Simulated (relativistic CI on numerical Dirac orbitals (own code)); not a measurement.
## Energy levels of Ds XXXVI

Method of calculation: Dirac-Coulomb-Breit CI, separate exchange-only KLI orbitals for each configuration, model QED (radiative potential, 1s self-energy scaled to tabulated hydrogen-like ionisation energies), unscaled Slater integrals (own radial code, finite nucleus).

CI space (outside the closed core [Kr] 4d10): 4f14.5s2.5p6.5d7, 4f14.5s2.5p6.5d6.5f, 4f14.5s2.5p5.5d8, 4f14.5s2.5p6.5d6.6s, 4f14.5s2.5p6.5d6.5g, 4f14.5s2.5p5.5d7.5f, 4f14.5s.5p6.5d8, 4f14.5s2.5p6.5d5.5f.6s, 4f14.5s2.5p6.5d6.6p, 4f14.5s2.5p5.5d7.5g, 4f14.5s.5p6.5d7.5f, 4f14.5s2.5p6.5d5.6s.6p, 4f14.5s2.5p6.5d6.6d, 4f14.5s2.5p5.5d7.6s, 4f14.5s2.5p6.5d6.7s, 4f13.5s2.5p6.5d8, 4f14.5s2.5p6.5d5.6s2, 4f14.5s2.5p6.5d4.5f.6s2, 4f14.5s2.5p6.5d4.5g.6s2, 4f14.5s2.5p5.5d5.5f.6s2, 4f14.5p6.5d9, 4f14.5p5.5d10, 4f14.5p5.5d9.5f, 4f14.5p6.5d8.6s, 4f14.5p5.5d9.6s, 4f14.5p5.5d8.5f.6s. Double excitations out of closed p, d and f shells are left out; levels of such configurations are missing from the list, as are those of other unlisted configurations, and high levels can miss mixing partners. These lack a partner that the ground configuration has and come out too high: 4f14.5s2.5p5.5d7.5g, 4f13.5s2.5p6.5d8.

The lowest level is 4f14.5s2.5p6.5d7 4F_9/2, with 54 % of that term; Hund's rules for 4f14.5s2.5p6.5d7 give 4F with J = 9/2, in agreement.

```csv
No.,Configuration,Term,J,E (cm⁻¹),%,Lifetime (s),jj configuration (%)
1,4f14.5s2.5p6.5d7,4F,9/2,0,54,,5d5/2^3 (99)
2,4f14.5s2.5p6.5d7,2P,3/2,32950,49,,5d5/2^3 (99)
3,4f14.5s2.5p6.5d7,2D,5/2,56724,51,4.16e-01,5d5/2^3 (98)
4,4f14.5s2.5p6.5d7,4F,7/2,265589,83,2.09e-06,5d3/2^3 5d5/2^4 (99)
5,4f14.5s2.5p6.5d7,4F,9/2,283548,39,3.65e-06,5d3/2^3 5d5/2^4 (99)
6,4f14.5s2.5p6.5d7,4P,3/2,291728,37,2.32e-06,5d3/2^3 5d5/2^4 (99)
7,4f14.5s2.5p6.5d7,4P,5/2,295656,57,3.97e-06,5d3/2^3 5d5/2^4 (98)
8,4f14.5s2.5p6.5d7,2P,1/2,300699,50,3.09e-06,5d3/2^3 5d5/2^4 (99)
9,4f14.5s2.5p6.5d7,2H,11/2,305683,99,4.12e-05,5d3/2^3 5d5/2^4 (99)
10,4f14.5s2.5p6.5d7,2F,7/2,323957,59,1.69e-05,5d3/2^3 5d5/2^4 (99)
11,4f14.5s2.5p6.5d7,2F,5/2,332035,57,8.88e-06,5d3/2^3 5d5/2^4 (98)
12,4f14.5s2.5p6.5d7,2D,3/2,385615,88,5.72e-06,5d3/2^3 5d5/2^4 (98)
13,4f14.5s2.5p6.5d7,4F,5/2,551673,66,1.14e-06,5d3/2^2 5d5/2^5 (99)
14,4f14.5s2.5p6.5d7,4P,3/2,561051,37,1.37e-06,5d3/2^2 5d5/2^5 (99)
15,4f14.5s2.5p6.5d7,2H,9/2,575848,56,2.13e-06,5d3/2^2 5d5/2^5 (99)
16,4f14.5s2.5p6.5d7,4P,1/2,576902,50,1.79e-06,5d3/2^2 5d5/2^5 (99)
17,4f14.5s2.5p6.5d7,2G,7/2,582014,46,2.11e-06,5d3/2^2 5d5/2^5 (98)
18,4f14.5s2.5p6.5d7,2D,5/2,647072,66,1.68e-06,5d3/2^2 5d5/2^5 (98)
19,4f14.5s2.5p6.5d7,2D,3/2,858301,51,8.36e-07,5d3/2 5d5/2^6 (99)
20,4f14.5s2.5p5.5d8,4F°,9/2,1564993,17,1.48e-10,5d5/2^2 5f5/2 (65)
21,4f14.5s2.5p5.5d8,4G°,11/2,1570339,83,7.73e-11,5p3/2^3 5d5/2^4 (93)
22,4f14.5s2.5p6.5d6.5f,4F°,7/2,1577557,16,1.51e-10,5d5/2^2 5f5/2 (78)
23,4f14.5s2.5p5.5d8,2D°,5/2,1578761,43,5.16e-11,5p3/2^3 5d5/2^4 (76)
24,4f14.5s2.5p5.5d8,2P°,1/2,1585621,28,4.60e-11,5p3/2^3 5d5/2^4 (51)
25,4f14.5s2.5p6.5d6.5f,4H°,11/2,1590018,22,1.37e-09,5d5/2^2 5f5/2 (90)
26,4f14.5s2.5p5.5d8,4F°,9/2,1594197,26,2.78e-11,5p3/2^3 5d5/2^4 (46)
27,4f14.5s2.5p5.5d8,2F°,7/2,1598148,46,6.57e-11,5p3/2^3 5d5/2^4 (89)
28,4f14.5s2.5p6.5d6.5f,4D°,3/2,1598918,21,1.43e-10,5d5/2^2 5f5/2 (76)
29,4f14.5s2.5p6.5d6.5f,4D°,5/2,1601293,19,1.67e-10,5d5/2^2 5f5/2 (77)
30,4f14.5s2.5p6.5d6.5f,4P°,3/2,1606238,18,2.56e-10,5d5/2^2 5f5/2 (90)
31,4f14.5s2.5p6.5d6.5f,4F°,5/2,1611909,22,1.24e-09,5d5/2^2 5f5/2 (94)
32,4f14.5s2.5p6.5d6.5f,4D°,1/2,1613255,40,4.50e-11,5d5/2^2 5f5/2 (58)
33,4f14.5s2.5p6.5d6.5f,4H°,13/2,1614816,22,1.54e-07,5d5/2^2 5f5/2 (88)
34,4f14.5s2.5p6.5d6.5f,2G°,9/2,1628431,21,3.10e-10,5d5/2^2 5f5/2 (95)
35,4f14.5s2.5p6.5d6.5f,2G°,7/2,1634860,20,1.93e-10,5d5/2^2 5f5/2 (88)
36,4f14.5s2.5p6.5d6.5f,2F°,7/2,1652560,16,1.54e-11,5d5/2^2 5f7/2 (46)
37,4f14.5s2.5p6.5d6.5f,2D°,3/2,1659785,22,2.43e-11,5d5/2^2 5f7/2 (48)
38,4f14.5s2.5p6.5d6.5f,4H°,13/2,1665962,36,6.88e-06,5d5/2^2 5f7/2 (87)
39,4f14.5s2.5p6.5d6.5f,4I°,15/2,1675111,42,3.18e-04,5d5/2^2 5f7/2 (98)
40,4f14.5s2.5p6.5d6.5f,2F°,5/2,1678359,21,4.69e-11,5d5/2^2 5f5/2 (65)
41,4f14.5s2.5p5.5d8,2D°,5/2,1688445,27,1.85e-11,5p3/2^3 5d5/2^4 (49)
42,4f14.5s2.5p5.5d8,2P°,3/2,1693604,49,2.39e-11,5p3/2^3 5d5/2^4 (86)
43,4f14.5s2.5p6.5d6.5f,4F°,7/2,1694374,17,3.80e-12,5d5/2^2 5f7/2 (46)
44,4f14.5s2.5p6.5d6.5f,4G°,11/2,1699033,38,2.05e-09,5d5/2^2 5f7/2 (94)
45,4f14.5s2.5p6.5d6.5f,4F°,9/2,1703372,32,6.09e-09,5d5/2^2 5f7/2 (95)
```

Energies count from the lowest computed level; ° marks odd parity; lifetimes are radiative, by E1, M1, E2, M2, E3 decay to levels of this space only; some are left blank where a channel outside the calculation adds to the decay or the decay crosses a small, uncertain gap. Filled j subshells are mostly left out of the jj labels.

The mean weight of the leading LS term, summed over parents, in these 45 levels is 41 %, and that of the leading jj configuration (from the same eigenvectors) 85 %, so jj coupling describes them better and the LS labels are nominal.

At this charge energies of transitions that change n are usually good to better than 1 %, and those within a shell (Δn = 0) to a few per cent. Terms inside the open d or f shell come out 10 to 20 % too wide with unscaled integrals.

LS names give the leading component of a level, which can be under half, so a name can repeat, a term be missing and a line seem to break the LS rules.

The run behind this took 9.3 s on one thread of Intel Xeon 6975P-C (Granite Rapids). The host was shared with other jobs.
